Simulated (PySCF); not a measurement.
Isomers of C6H8F3P.

All values: PBE0/pcSseg-1 (PySCF) at GFN2-xTB geometries, gas phase, one conformer each.

Problem. Rank by HOMO energy, highest first.
A. `[CH3:1][C:2]1=[C:3]([C:4]([F:5])([F:6])[F:7])[CH2:8][CH2:9][PH:10]1` with C2–C3–C8–C9 17°, C3–C8–C9–P10 -24°, C8–C9–P10–C2 21°, C1–C2–P10–C9 169°
B. `[CH3:1][CH:2]([CH3:3])[P:4]1[CH:5]=[C:6]1[C:7]([F:8])([F:9])[F:10]` with C1–C2–P4–C5 -27°
C. `[CH3:1][C:2]#[C:3][P:4]([CH3:5])[CH2:6][C:7]([F:8])([F:9])[F:10]` with C3–P4–C6–C7 -179°
D. `[CH2:1]=[CH:2][CH:3]1[CH2:4][P:5]([C:6]([F:7])([F:8])[F:9])[CH2:10]1` with C1–C2–C3–C4 125°, C2–C3–C4–P5 129°, C3–C4–P5–C6 87°, C4–P5–C10–C3 8°, C2–C3–C10–P5 -129°
E. `[CH2:1]=[CH:2][P:3]([CH2:4][CH3:5])[C:6]([F:7])=[C:8]([F:9])[F:10]` with C1–C2–P3–C4 122°, C2–P3–C4–C5 -75°, C2–P3–C6–F7 -133°

Solution. E (-6.74 eV), C (-6.88 eV), B (-7.02 eV), A (-7.16 eV), D (-7.39 eV).

Problem. Rank by LUMO energy, highest first.
A. `[CH3:1][C:2]1=[C:3]([C:4]([F:5])([F:6])[F:7])[CH2:8][CH2:9][PH:10]1` with C2–C3–C8–C9 17°, C3–C8–C9–P10 -24°, C8–C9–P10–C2 21°, C1–C2–P10–C9 169°
B. `[CH3:1][CH:2]([CH3:3])[P:4]1[CH:5]=[C:6]1[C:7]([F:8])([F:9])[F:10]` with C1–C2–P4–C5 -27°
C. `[CH3:1][C:2]#[C:3][P:4]([CH3:5])[CH2:6][C:7]([F:8])([F:9])[F:10]` with C3–P4–C6–C7 -179°
D. `[CH:1]#[C:2][P:3]([CH3:4])[CH2:5][CH2:6][C:7]([F:8])([F:9])[F:10]` with C2–P3–C5–C6 -72°, P3–C5–C6–C7 -179°
E. `[CH3:1][CH:2]([CH3:3])[C:4]1=[CH:5][P:6]1[C:7]([F:8])([F:9])[F:10]` with C1–C2–C4–C5 -8°
F. `[CH2:1]=[CH:2][P:3]([CH2:4][CH3:5])[C:6]([F:7])=[C:8]([F:9])[F:10]` with C1–C2–P3–C4 122°, C2–P3–C4–C5 -75°, C2–P3–C6–F7 -133°

Solution. C (0.10 eV), D (-0.21 eV), E (-0.47 eV), F (-0.63 eV), A (-0.76 eV), B (-1.20 eV).

Problem. Rank by the lowest Hirshfeld charge on any atom, lowest value first.
A. `[CH:1]#[C:2][P:3]([CH3:4])[CH2:5][CH2:6][C:7]([F:8])([F:9])[F:10]` with C2–P3–C5–C6 -72°, P3–C5–C6–C7 -179°
B. `[CH2:1]=[CH:2][P:3]([CH:4]1[CH2:5][CH2:6]1)[C:7]([F:8])([F:9])[F:10]` with C1–C2–P3–C4 -37°, C2–P3–C4–C5 106°
C. `[CH3:1][CH:2]([CH3:3])[P:4]1[CH:5]=[C:6]1[C:7]([F:8])([F:9])[F:10]` with C1–C2–P4–C5 -27°
D. `[CH3:1][CH:2]([CH3:3])[C:4]1=[CH:5][P:6]1[C:7]([F:8])([F:9])[F:10]` with C1–C2–C4–C5 -8°
E. `[CH3:1][C:2]1=[CH:3][P:4]1[CH2:5][CH2:6][C:7]([F:8])([F:9])[F:10]` with C3–P4–C5–C6 68°, P4–C5–C6–C7 180°
F. `[CH3:1][P:2]1[CH2:3][CH:4]=[C:5]([C:6]([F:7])([F:8])[F:9])[CH2:10]1` with C1–P2–C3–C4 -80°, P2–C3–C4–C5 -13°, C4–C5–C10–P2 14°, C1–P2–C10–C5 80°

Solution. F (-0.169 e), A (-0.158 e), E (-0.136 e), C (-0.125 e), D (-0.114 e), B (-0.102 e).

All values together:

| SMILES | μ (D) | HOMO (eV) | LUMO (eV) | lowest IAO charge (e) | highest IAO charge (e) | lowest Hirshfeld charge (e) | highest Hirshfeld charge (e) |
| --- | --- | --- | --- | --- | --- | --- | --- |
| CC1=CCCP1C(F)(F)F | 2.75 | -7.06 | -0.32 | -0.444 (C) | +0.621 (C) | -0.123 (C) | +0.204 (C) |
| C=CP(C1CC1)C(F)(F)F | 2.68 | -7.28 | -0.50 | -0.346 (C) | +0.625 (C) | -0.102 (C) | +0.207 (C) |
| C=CC1CP(C(F)(F)F)C1 | 2.59 | -7.39 | -0.43 | -0.440 (C) | +0.623 (C) | -0.116 (C) | +0.207 (C) |
| C=CP(CC)C(F)=C(F)F | 2.30 | -6.74 | -0.63 | -0.424 (C) | +0.516 (P) | -0.121 (C) | +0.156 (P) |
| CC(C)C1=CP1C(F)(F)F | 3.27 | -7.29 | -0.47 | -0.415 (C) | +0.608 (C) | -0.114 (C) | +0.190 (C) |
| FC(F)(F)CP1CC=CC1 | 3.19 | -7.18 | 0.05 | -0.492 (C) | +0.809 (C) | -0.145 (C) | +0.253 (C) |
| CC1=C(C(F)(F)F)CCP1 | 1.94 | -7.16 | -0.76 | -0.430 (C) | +0.796 (C) | -0.124 (C) | +0.261 (C) |
| CC(C)P1C=C1C(F)(F)F | 2.74 | -7.02 | -1.20 | -0.419 (C) | +0.803 (C) | -0.125 (C) | +0.260 (C) |
| C#CP(C)CCC(F)(F)F | 2.23 | -7.15 | -0.21 | -0.602 (C) | +0.811 (C) | -0.158 (C) | +0.262 (C) |
| CC#CP(C)CC(F)(F)F | 3.73 | -6.88 | 0.10 | -0.606 (C) | +0.807 (C) | -0.167 (C) | +0.255 (C) |
| CP1CC=C(C(F)(F)F)C1 | 2.24 | -7.06 | -0.57 | -0.612 (C) | +0.802 (C) | -0.169 (C) | +0.256 (C) |
| CC1=CP1CCC(F)(F)F | 2.96 | -6.74 | -0.25 | -0.454 (C) | +0.809 (C) | -0.136 (C) | +0.261 (C) |

Conformers: `[CH3:1][C:2]1=[CH:3][CH2:4][CH2:5][P:6]1[C:7]([F:8])([F:9])[F:10]` with C2–C3–C4–C5 -10°, C3–C4–C5–P6 14°, C4–C5–P6–C7 83°, C1–C2–P6–C5 -173°; `[CH2:1]=[CH:2][P:3]([CH:4]1[CH2:5][CH2:6]1)[C:7]([F:8])([F:9])[F:10]` with C1–C2–P3–C4 -37°, C2–P3–C4–C5 106°; `[CH2:1]=[CH:2][CH:3]1[CH2:4][P:5]([C:6]([F:7])([F:8])[F:9])[CH2:10]1` with C1–C2–C3–C4 125°, C2–C3–C4–P5 129°, C3–C4–P5–C6 87°, C4–P5–C10–C3 8°, C2–C3–C10–P5 -129°; `[CH2:1]=[CH:2][P:3]([CH2:4][CH3:5])[C:6]([F:7])=[C:8]([F:9])[F:10]` with C1–C2–P3–C4 122°, C2–P3–C4–C5 -75°, C2–P3–C6–F7 -133°; `[CH3:1][CH:2]([CH3:3])[C:4]1=[CH:5][P:6]1[C:7]([F:8])([F:9])[F:10]` with C1–C2–C4–C5 -8°; `[F:1][C:2]([F:3])([F:4])[CH2:5][P:6]1[CH2:7][CH:8]=[CH:9][CH2:10]1` with C2–C5–P6–C7 180°, C5–P6–C7–C8 80°, P6–C7–C8–C9 14°, C8–C9–C10–P6 -13°, C5–P6–C10–C9 -78°; `[CH3:1][C:2]1=[C:3]([C:4]([F:5])([F:6])[F:7])[CH2:8][CH2:9][PH:10]1` with C2–C3–C8–C9 17°, C3–C8–C9–P10 -24°, C8–C9–P10–C2 21°, C1–C2–P10–C9 169°; `[CH3:1][CH:2]([CH3:3])[P:4]1[CH:5]=[C:6]1[C:7]([F:8])([F:9])[F:10]` with C1–C2–P4–C5 -27°; `[CH:1]#[C:2][P:3]([CH3:4])[CH2:5][CH2:6][C:7]([F:8])([F:9])[F:10]` with C2–P3–C5–C6 -72°, P3–C5–C6–C7 -179°; `[CH3:1][C:2]#[C:3][P:4]([CH3:5])[CH2:6][C:7]([F:8])([F:9])[F:10]` with C3–P4–C6–C7 -179°; `[CH3:1][P:2]1[CH2:3][CH:4]=[C:5]([C:6]([F:7])([F:8])[F:9])[CH2:10]1` with C1–P2–C3–C4 -80°, P2–C3–C4–C5 -13°, C4–C5–C10–P2 14°, C1–P2–C10–C5 80°; `[CH3:1][C:2]1=[CH:3][P:4]1[CH2:5][CH2:6][C:7]([F:8])([F:9])[F:10]` with C3–P4–C5–C6 68°, P4–C5–C6–C7 180°.

Cost: 12 timed runs behind this (PBE0/pcSseg-1 NMR shielding; inputs of 18 atoms) took 38 s to 2.9 min of wall time each (median 54 s), on one thread of various Arm Neoverse and Intel Xeon processors (where recorded). Some hosts were shared with other jobs.
